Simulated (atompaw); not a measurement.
Ge (Z = 32) PAW (atompaw): all-electron and pseudo phase curves

Ge, PAW, made with atompaw 4.2.0.5 (PBE, scalar-relativistic). Core [Ne], reference 3s2 3p6 3d10 4s2 4p2. Waves: 3s (bound): rc 0.84 bohr; 4s (bound): rc 1.28 bohr; 3p (bound): rc 1.04 bohr; 4p (bound): rc 1.28 bohr; 3d (bound): rc 1.28 bohr; 3d channel at -1.7 Ry: rc 1.28 bohr. Local part: bessel scheme, radius 1.08 bohr. Core correction: smooth core density matched at 1.18 bohr. Augmentation charge: sinc compensation charge, radius 1.24 bohr; PAW radius 1.28 bohr; waves and projectors: custom polynom vanderbiltortho.

The phase is arctan(r·u′/u) with u = r·R(r), unwrapped; energies in Ry, scanned from -14 to 5 Ry. A pole is an energy at which the radial function vanishes at the test radius. The pseudo phase is shifted by a multiple of π to meet the all-electron one at the reference energy, and phase errors are pseudo minus all-electron; the curves can meet again beyond the range given. Levels narrower than the energy grid can be missing from the lists of poles.

```csv
channel,radius (bohr),reference energy (Ry),"poles, all-electron","poles, pseudo",unbroken range about the reference energy with phases within 0.05 rad,phase error 1 Ry above the reference energy (rad)
s,1.29,-0.86,-11.92,-11.92,the whole range,-0.000
p,1.29,-0.29,-7.85,-7.85,the whole range,+0.000
d,1.29,-2.15,-1.10,-1.10,the whole range,+0.000
```

Phases in the d channel:

| E (Ry) | all-electron | pseudo |
| --- | --- | --- |
| -14.00 | 1.360 | 1.361 |
| -13.52 | 1.356 | 1.357 |
| -13.04 | 1.351 | 1.352 |
| -12.56 | 1.347 | 1.348 |
| -12.08 | 1.342 | 1.343 |
| -11.60 | 1.337 | 1.338 |
| -11.12 | 1.331 | 1.332 |
| -10.64 | 1.325 | 1.326 |
| -10.16 | 1.318 | 1.319 |
| -9.68 | 1.311 | 1.312 |
| -9.20 | 1.303 | 1.304 |
| -8.72 | 1.294 | 1.294 |
| -8.24 | 1.284 | 1.284 |
| -7.76 | 1.272 | 1.273 |
| -7.28 | 1.259 | 1.259 |
| -6.80 | 1.243 | 1.244 |
| -6.32 | 1.224 | 1.225 |
| -5.84 | 1.201 | 1.201 |
| -5.36 | 1.171 | 1.171 |
| -4.88 | 1.130 | 1.130 |
| -4.40 | 1.071 | 1.071 |
| -3.92 | 0.976 | 0.976 |
| -3.44 | 0.794 | 0.794 |
| -2.96 | 0.359 | 0.359 |
| -2.48 | -0.571 | -0.571 |
| -2.00 | -1.207 | -1.207 |
| -1.52 | -1.459 | -1.459 |
| -1.04 | -1.583 | -1.583 |
| -0.56 | -1.659 | -1.659 |
| -0.08 | -1.714 | -1.714 |
| 0.40 | -1.757 | -1.756 |
| 0.88 | -1.794 | -1.794 |
| 1.36 | -1.829 | -1.828 |
| 1.84 | -1.863 | -1.862 |
| 2.32 | -1.898 | -1.896 |
| 2.80 | -1.936 | -1.933 |
| 3.28 | -1.978 | -1.973 |
| 3.76 | -2.027 | -2.019 |
| 4.24 | -2.084 | -2.072 |
| 4.72 | -2.154 | -2.136 |

Cost: the atompaw run behind this took 8.2 s (wall time) on one thread (processor not recorded).
